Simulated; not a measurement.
Reactions of C2H8OSi2 (`C=C[SiH2][SiH2]O`).

Program: an electronic-structure code. Geometries: PBE0-D4/def2-TZVP. ΔE: electronic, gas phase. CCSD(T)/CBS is the MP2 limit (def2-TZVPP, def2-QZVPP) plus CCSD(T) − MP2 in def2-TZVPP, frozen cores. This one scheme is used for every species. Each species was taken in one conformer, which may not be the lowest.

(1) Order these by ΔE at CCSD(T)/CBS, lowest first. (Best estimate.)
A. `C=C[SiH2][SiH2]O` + `BS` → `BSC=C` + `O[SiH2][SiH3]`
B. `C=C[SiH2][SiH2]O` + `O[SiH](F)F` → `C=C[SiH2]O[SiH](F)F` + silanol
C. `C=C[SiH2][SiH2]O` → `C=C[SiH3]` + `O[SiH]`
D. `C=C[SiH2][SiH2]O` + `[SiH3]Cl` → `O[SiH2][SiH2][SiH2]Cl` + ethylene
E. `C=C[SiH2][SiH2]O` → `C=C[SiH2]O` + `[SiH2]`
F. `C=C[SiH2][SiH2]O` + `C=N` → `C=N[SiH2][SiH2]O` + ethylene
G. `C=C[SiH2][SiH2]O` + `[SiH3]CS` → `O[SiH2]SC[SiH3]` + `C=C[SiH3]`
H. `C=C[SiH2][SiH2]O` + HCl → `C=C[SiH2][SiH2]Cl` + H₂O

Largest T1 diagnostic: 0.016, for `O[SiH]`.

## Answers

(1) B (-119.2 kJ/mol), G (-71.5 kJ/mol), F (-33.4 kJ/mol), H (-17.6 kJ/mol), D (-6.4 kJ/mol), A (+30.9 kJ/mol), C (+176.3 kJ/mol), E (+223.3 kJ/mol).

Wall times of runs on species here: PBE0-D4/def2-TZVP vibrational analysis (17 runs), 0.8 s to 4 min each. They ran on 2 to 4 threads of various AMD EPYC and Arm Neoverse processors (where recorded). Some shared hosts; development build.
